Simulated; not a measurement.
Q: Name a neutral molecule of B, C, N, O and H with HOMO energy (PBE/def2-TZVPP) between -5.85 and -5.55 eV and zero-point energy (PBE0-D4/def2-TZVP) between 293 and 309 kJ/mol (PBE0-D4/def2-TZVP geometry).

A: `CB[C@@H]1O[C@@H]1N` (-5.75 eV, 305.3 kJ/mol). Other molecules can fit too; these were computed, each in one conformer that needn't be the lowest.

Wall times of runs on this molecule (14 atoms): PBE0-D4/def2-TZVPP single point, 3.9 s; PBE0-D4/def2-TZVP vibrational analysis, 4.2 min. They ran on 4 threads of Arm Neoverse V2. The hosts were shared, and the program was a development build.
